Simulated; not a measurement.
Consider the redistribution: `CO[Si](C#N)(C#N)C#N` + `[SiH3][O][ZnH]` → `N#C[SiH](C#N)C#N` + `C[O][Zn][O][SiH3]`.

Calculated with an electronic-structure code (gas phase, PBE0-D4/def2-TZVP geometries, no zero-point term in ΔE). CBS: MP2 limit from def2 TZ/QZ plus the TZ coupled-cluster correction, frozen cores. Functionals use def2-TZVPP. Scalar relativity is left out up to krypton. Each species was taken in one conformer, which may not be the lowest.

```tsv
level	ΔE (eV)
PBE-D4	0.99
r2SCAN0-D4	1.11
HF/CBS(def2)	1.07
CCSD/CBS(def2)	0.99
```

(1) What does CCSD(T)/CBS give? (Estimate.)

Largest T1 diagnostic among the species: 0.016.

Answers

(1) The program gave: +0.99 eV. The listed levels differ from it by 0.00, 0.12, 0.08, 0.00 eV.

From PBE to PBE0 (25 % exact exchange), in def2-TZVPP and without D4, ΔE moves by +0.06 eV. In def2-TZVPP, CCSD(T) changes the Hartree–Fock value by −0.06 eV (the triples alone add −0.01 eV) and MP2 by −0.06 eV. The D4 term adds +0.08 eV with B3LYP and +0.05 eV with PBE0; it sums over pairs of atoms, weighted by their polarisabilities, and B3LYP, whose exchange is more repulsive, gets the larger term.

B3LYP here is the variant with VWN-RPA as its local correlation; programs differ in this.

Wall-clock times of runs on species here: PBE0-D4/def2-TZVP vibrational analysis (4 runs), 38 s to 2.9 min each. They ran on 2 to 4 threads of AMD EPYC 7R13 or Arm Neoverse V1 (where recorded), plus one NVIDIA H100 GPU for 2 of the runs. Some shared hosts and GPUs; development build.
